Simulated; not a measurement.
Reactions of CH$_{8}$N$_{2}$OSi, SMILES `CN[SiH](N)O`.

Gas-phase electronic energies from the program, PBE0-D4/def2-TZVP geometries. CBS: MP2 limit from def2 TZ/QZ plus the TZ coupled-cluster correction, frozen cores. This one scheme is used for every species, atoms too. DFT in def2-TZVPP. Open shells (•) are unrestricted, without spin–orbit coupling. Spin–orbit coupling would lower the free atoms: a little for C, O, Si. For Br outer-core shells are correlated without core-valence functions, so the limit isn't a true one: a few kJ/mol of doubt a bond, and 10 to 20 or more in all where bonds break to atoms. Scalar relativity is left out up to krypton. One conformer a species, not always the lowest.

```json
{"reaction": "`CN[SiH](N)O` + HBr → `CN[SiH](O)Br` + NH₃", "ωB97X-V (kJ/mol)": "-37", "ωB97M-V (kJ/mol)": "-37", "CCSD(T)/CBS(def2) (kJ/mol)": "-40"}
{"reaction": "`CN[SiH](N)O` + H₂O → `N[SiH](O)O` + CH₃NH₂", "ωB97X-V (kJ/mol)": "-45", "ωB97M-V (kJ/mol)": "-44", "CCSD(T)/CBS(def2) (kJ/mol)": "-42"}
{"reaction": "`CN[SiH](N)O` + `N=C=S` → `CN=C=S` + `N[SiH](N)O`", "ωB97X-V (kJ/mol)": "-25", "ωB97M-V (kJ/mol)": "-23", "CCSD(T)/CBS(def2) (kJ/mol)": "-25"}
{"reaction": "`CN[SiH](N)O` → `NC(O)N[SiH3]`", "ωB97X-V (kJ/mol)": "262", "ωB97M-V (kJ/mol)": "270", "CCSD(T)/CBS(def2) (kJ/mol)": "276"}
{"reaction": "`CN[SiH](N)O` → C• + 8 H• + 2 N• + O• + Si•", "ωB97X-V (kJ/mol)": "4821", "ωB97M-V (kJ/mol)": "4824", "CCSD(T)/CBS(def2) (kJ/mol)": "4813"}
{"reaction": "`CN[SiH](N)O` + `C=CCBr` → `N[SiH](O)CBr` + `C=CNC`", "ωB97X-V (kJ/mol)": "71", "ωB97M-V (kJ/mol)": "72", "CCSD(T)/CBS(def2) (kJ/mol)": "79"}
{"reaction": "`CN[SiH](N)O` → `N[SiH2]NCO`", "ωB97X-V (kJ/mol)": "167", "ωB97M-V (kJ/mol)": "172", "CCSD(T)/CBS(def2) (kJ/mol)": "175"}
{"reaction": "`CN[SiH](N)O` → CH₃NH₂ + `N[Si]O`", "ωB97X-V (kJ/mol)": "212", "ωB97M-V (kJ/mol)": "197", "CCSD(T)/CBS(def2) (kJ/mol)": "206"}
{"reaction": "`CN[SiH](N)O` + `[SiH3][SiH2][SiH2][SiH3]` → `N[SiH](O)[SiH2][SiH3]` + `CN[SiH2][SiH3]`", "ωB97X-V (kJ/mol)": "49", "ωB97M-V (kJ/mol)": "51", "CCSD(T)/CBS(def2) (kJ/mol)": "52"}
{"reaction": "`CN[SiH](N)O` → `NC[SiH](N)O`", "ωB97X-V (kJ/mol)": "72", "ωB97M-V (kJ/mol)": "73", "CCSD(T)/CBS(def2) (kJ/mol)": "75"}
```

Largest T1 diagnostic: 0.019, for `N=C=S`.

Wall times of runs on species here (2 to 14 atoms): PBE0-D4/def2-TZVPP single point (20 runs), 0.2 to 6.5 s each on 2 to 4 threads, plus one NVIDIA H100 GPU for one of the runs; wB97X-V/def2-TZVPP single point (20 runs), 0.5 to 14 s each on 2 to 4 threads, plus one NVIDIA H100 GPU for one of the runs; CCSD(T)/def2-TZVPP single point (20 runs), 0.3 s to 10 min each on 2 to 4 threads, plus one NVIDIA H100 GPU for 5 of the runs; PBE0-D4/def2-TZVP vibrational analysis (14 runs), 0.8 s to 3.4 min each on 2 to 4 threads. They ran on various AMD EPYC, Arm Neoverse and Intel Xeon processors (where recorded). Some hosts and some GPUs were shared with other jobs. The program was a development build.
